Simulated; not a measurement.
Reaction (substitution at a C–Si bond): `[NH2][GeH2][CH2][SiH3]` + NH₃ → `N[CH2][GeH2][NH2]` + SiH₄

Isolated molecules relaxed with PBE0-D4/def2-TZVP; ΔE leaves out vibrations. CCSD(T)/CBS adds triple-zeta CCSD(T) − MP2 to the extrapolated MP2 energy (def2 sets, frozen cores). This one scheme is used for every species. DFT in def2-TZVPP. For Ge outer-core shells are correlated without core-valence functions, which leaves a few kJ/mol of doubt a bond. Scalar relativity is left out up to krypton. Each species was taken in one conformer, which may not be the lowest.

Task: Is it downhill or uphill in electronic energy at CCSD(T)/CBS, and by how much? (Best estimate.)

Result: Computed: Uphill: ΔE = +100.8 kJ/mol.

Task: What do these levels give: PBE0-D4, B2PLYP, PBE0, HF/def2-TZVPP, SCS-MP2/def2-QZVPP, CCSD/CBS(def2)? (Estimate.)

Result: The calculation gave: PBE0-D4 97.8, B2PLYP 93.1, PBE0 93.7, HF/def2-TZVPP 85.6, SCS-MP2/def2-QZVPP 98.8, CCSD/CBS(def2) 99.3 kJ/mol.

Largest T1 diagnostic among the species: 0.011.

The D4 term adds +7.3 kJ/mol with B3LYP and +4.1 kJ/mol with PBE0; it sums over pairs of atoms, weighted by their polarisabilities, and B3LYP, whose exchange is more repulsive, gets the larger term. In def2-TZVPP, CCSD(T) changes the Hartree–Fock value by +12.2 kJ/mol (the triples alone add +1.5 kJ/mol) and MP2 changes it by +18.5 kJ/mol.

B3LYP here is the variant with VWN-RPA as its local correlation; programs differ in this.

Wall times of runs on species here (4 to 13 atoms): PBE0-D4/def2-TZVPP single point (4 runs), 0.45 to 4.4 s each; CCSD(T)/def2-TZVPP single point (4 runs), 1 s to 5.2 min each. They ran on 2 to 4 threads of AMD EPYC 7R13 or Arm Neoverse V1 (where recorded). Some hosts were shared with other jobs. The program was a development build.
